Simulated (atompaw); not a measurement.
# lanthanum (La): PAW (atompaw) pseudisation with LDA (PW92), scalar-relativistic reference atom.

lanthanum (La), PAW, made with atompaw 4.2.0.5 (LDA (PW92), scalar-relativistic). Core [Xe], reference 4f0 5d1 6s2 6p0. Waves: 6s (bound): rc 3.00 bohr; 6s channel at 0.7 Ry: rc 3.00 bohr; 6p (bound, empty): rc 3.00 bohr; 6p channel at 1.75 Ry: rc 3.00 bohr; 5d (bound): rc 3.00 bohr; 5d channel at 4.7 Ry: rc 3.00 bohr; 4f (bound, empty): rc 1.55 bohr; 4f channel at 0.4 Ry: rc 1.55 bohr. Local part: vpsmatchnc scheme with l = 4 at 0 Ry, radius 2.55 bohr. Core correction: smooth core density matched at 2.80 bohr. Augmentation charge: besselshape compensation charge, radius 2.75 bohr; PAW radius 3.00 bohr; waves and projectors: custom rrkj gramschmidtortho.

All-electron outer shells of the reference configuration (LDA (PW92), scalar-relativistic, ld1.x):

```
shell  level (eV)  outermost node (bohr)  outermost maximum (bohr)
   5s      -39.07                   0.77                      1.41
   5p      -22.48                   0.83                      1.58
   4f       -4.59                      –                      0.75
   6s       -3.81                   1.86                      3.74
   5d       -3.20                   0.95                      2.24
   6p       -1.41                   2.20                      4.93
```

**Question.** Does the generator finish with these settings?

**Answer.** No. atompaw 4.2.0.5 stopped with "atompaw: The overlap operator has at least one negative eigenvalue!": the overlap operator built from these waves and projectors is not positive definite.

Cost: the atompaw run behind this lasted 12 s of wall time on one thread (processor not recorded).
